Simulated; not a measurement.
Calculated with an electronic-structure code (gas phase, PBE0-D4/def2-TZVP geometries, no zero-point term in ΔE). CCSD(T)/CBS is the MP2 limit (def2-TZVPP, def2-QZVPP) plus CCSD(T) − MP2 in def2-TZVPP, frozen cores. This one scheme is used for every species. DFT in def2-TZVPP. B3LYP here is the variant with VWN-RPA as its local correlation; programs differ in this. One conformer a species, not always the lowest.

Consider the formal exchange of groups at the Si–Si bond: `O=CO[SiH2][SiH2]O` + `FCCl` → `O[SiH2]C(F)Cl` + `O=CO[SiH3]`.

Is it downhill or uphill in electronic energy at CCSD(T)/CBS, and by how much? (Estimate.)

The program gave: Uphill: ΔE = +15.0 kJ/mol.

What do these levels give: PBE0-D4, ωB97X-V, B2PLYP, B3LYP, SCS-MP2/def2-TZVPP, HF/def2-QZVPP? (Best estimate.)

The calculation gave: PBE0-D4 28.0, ωB97X-V 17.8, B2PLYP 13.8, B3LYP 16.5, SCS-MP2/def2-TZVPP 7.9, HF/def2-QZVPP 9.2 kJ/mol.

Largest T1 diagnostic among the species: 0.016.

The D4 term adds +3.1 kJ/mol with B3LYP and +2.0 kJ/mol with PBE0; it sums over pairs of atoms, weighted by their polarisabilities, and B3LYP, whose exchange is more repulsive, gets the larger term.

Wall times of runs on species here: PBE0-D4/def2-TZVP vibrational analysis (2 runs), 9.5 to 78 s each. They ran on 2 to 4 threads of Arm Neoverse V2. Shared hosts; development build.
